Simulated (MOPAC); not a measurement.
MOPAC input (PM6):

```
PM6 FORCE THERMO(298,298) PRECISE LET GEO-OK AUX(PRECISION=9) THREADS=1
ClK

K     0.00000000 1    0.00000000 1   -1.29974892 1
Cl    0.00000000 1    0.00000000 1    1.44982979 1
```

Output:

```
 *******************************************************************************
 **                                                                           **
 **                              MOPAC v23.2.5                                **
 **                                                                           **
 *******************************************************************************
 ** MOPAC's Digital Object Identifier: https://doi.org/10.5281/zenodo.6511958 **
 **                                                                           **
 ** Please cite the open-source release paper for use of this MOPAC version:  **
 ** J. E. Moussa and J. J. P. Stewart (2026)                                  **
 ** MOPAC: An open-source semiempirical molecular orbital program             **
 ** J. Open Source Softw., 11(119), 8025, https://doi.org/10.21105/joss.08025 **
 *******************************************************************************

                              PM6 CALCULATION RESULTS

 *******************************************************************************
 *  PM6        - The PM6 Hamiltonian to be used
 *  GEO-OK     - OVERRIDE INTERATOMIC DISTANCE AND OTHER SAFETY CHECKS
 *  LET        - OVERRIDE SOME SAFETY CHECKS
 *  PRECISE    - TIGHTER CRITERIA TO BE USED
 *  FORCE      - FORCE CALCULATION SPECIFIED
 *  AUX        - OUTPUT AUXILIARY INFORMATION
 *  THERMO     - THERMODYNAMIC QUANTITIES TO BE CALCULATED
 *******************************************************************************
PM6 FORCE THERMO(298,298) PRECISE LET GEO-OK AUX(PRECISION=9) THREADS=1
 ClK

   ATOM   CHEMICAL          X               Y               Z
  NUMBER   SYMBOL      (ANGSTROMS)     (ANGSTROMS)     (ANGSTROMS)

     1       K          0.00000000  *   0.00000000  *  -1.29974892  *
     2      Cl          0.00000000  *   0.00000000  *   1.44982979  *

          CARTESIAN COORDINATES

    NO.       ATOM           X           Y           Z

     1         K          0.0000      0.0000     -1.2997
     2        Cl          0.0000      0.0000      1.4498

 General Reference for PM6:
 "Optimization of Parameters for Semiempirical Methods V: Modification of NDDO Approximations
 and Application to 70 Elements", J. J. P. Stewart, J. Mol. Mod., 13, 1173-1213 (2007)
 URL: https://link.springer.com/article/10.1007/s00894-007-0233-4

           Empirical Formula: K Cl  =     2 atoms

      MOLECULAR POINT GROUP   :   C*v

      RHF CALCULATION, NO. OF DOUBLY OCCUPIED LEVELS = 4

          HEAT OF FORMATION =     -53.346316 KCALS/MOLE

          CARTESIAN COORDINATE DERIVATIVES

   NUMBER  ATOM         X            Y            Z

     1       K      0.000661     0.000000     0.000000
     2      Cl     -0.000661     0.000000     0.000000

 DIPOLE           X         Y         Z       TOTAL
 POINT-CHG.   -10.534     0.000     0.000    10.534
 HYBRID         0.010     0.000     0.000     0.010
 SUM          -10.524     0.000     0.000    10.524

          GRADIENT NORM =   0.00093

          MOLECULAR WEIGHT =   74.55

          ROTATIONAL CONSTANTS IN CM(-1)

          A =    0.00000000   B =    0.11992467   C =    0.11992467

           PRINCIPAL MOMENTS OF INERTIA IN UNITS OF 10**(-40)*GRAM-CM**2

          A =        0.0000   B =      233.4195   C =      233.4195

          ORIENTATION OF MOLECULE IN FORCE CALCULATION

    NO.       ATOM         X         Y         Z

     1          K      -1.3076    0.0000    0.0000
     2         Cl       1.4420    0.0000   -0.0000

    FIRST DERIVATIVES WILL BE USED IN THE CALCULATION OF SECOND DERIVATIVES

    FOR POINT-GROUP C*v  THERE ARE  84 UNIQUE SYMMETRY FUNCTIONS.

(To convert to Hartree/Bohr^2, multiply by (10^(-21) x N x a0^2)/(4.184 x 627.51) =  0.0642)

           FORCE MATRIX IN MILLIDYNES/ANGSTROM

                  K  1      Cl  2
 ------------------------------
     K    1   0.749812
    Cl    2   0.749802   0.749792

          HEAT OF FORMATION =     -53.346316 KCALS/MOLE

          ZERO POINT ENERGY       0.374 KCAL/MOL

           NORMAL COORDINATE ANALYSIS (Total motion = 1 Angstrom)

   Root No.       1

                 1 Sig

                 261.6

           1   -0.4756
           2    0.0000
           3    0.0000
           4    0.5244
           5    0.0000
           6   -0.0000

           MASS-WEIGHTED COORDINATE ANALYSIS (NORMAL COORDINATES)

   Root No.       1

                 1 Sig

                 261.6

           1   -0.6896
           2    0.0000
           3    0.0000
           4    0.7242
           5    0.0000
           6   -0.0000

          DESCRIPTION OF VIBRATIONS

 VIBRATION          1    1Sig        ATOM PAIR     ENERGY CONTRIBUTION    RADIAL
 FREQUENCY           261.62         K 1 -- Cl2        +100.0% (100.0%)    100.0%
 TRANSITION DIPOLE   2.8637
 TRAVEL (Ang.)       0.1177
 REDUCED MASS       18.5933
 EFFECTIVE MASS     37.1643
 FORCE CONSTANT      0.7498

      SYMMETRY NUMBER FOR POINT-GROUP C*v =  1

          SYSTEM IS A GROUND STATE

 ClK

          MOLECULE IS LINEAR

          THERE ARE  1 GENUINE VIBRATIONS IN THIS SYSTEM
          THIS THERMODYNAMICS CALCULATION IS LIMITED TO
          MOLECULES WHICH HAVE NO INTERNAL ROTATIONS

                    CALCULATED THERMODYNAMIC PROPERTIES
                                          *
   TEMP. (K)   PARTITION FUNCTION   H.O.F.    ENTHALPY  HEAT CAPACITY ENTROPY
                                   KCAL/MOL   CAL/MOLE    CAL/K/MOL  CAL/K/MOL

 298.00  VIB.     0.1394D+01                   294.9015     1.7428     1.6501
         ROT.     0.1727D+04                   592.1869     1.9872    16.8002
         INT.     0.2408D+04                   887.0883     3.7300    18.4503
         TRA.     0.6223D+27                  1480.4672     4.9680    38.8404
         TOT.                      -53.346    2367.5555     8.6980    57.2906

   *: NOTE: HEATS OF FORMATION ARE RELATIVE TO THE
            ELEMENTS IN THEIR STANDARD STATE AT 298K
              (=  Standard Enthalpy of Formation).

            Hvib:  Zero-point energy is not included.
                   frequencies of less than zero cm-1 are not included.
            Hrot = (3/2)RT
            Htra = (3/2)RT + pV = (5/2)RT

            Heat capacity is Cp, not Cv

          For more information, see: HTTP://OpenMOPAC.net/Manual/thermochemistry.html

           FORCE CONSTANT IN CARTESIAN COORDINATES (Millidynes/A)

    ATOM   CHEMICAL       X               Y               Z
   NUMBER   SYMBOL  FORCE CONSTANT  FORCE CONSTANT  FORCE CONSTANT

      1       K        0.749802        0.000094        0.000094
      2      Cl        0.749802        0.000094        0.000094

 **********************
 *                    *
 * JOB ENDED NORMALLY *
 *                    *
 **********************

 == MOPAC DONE ==
```
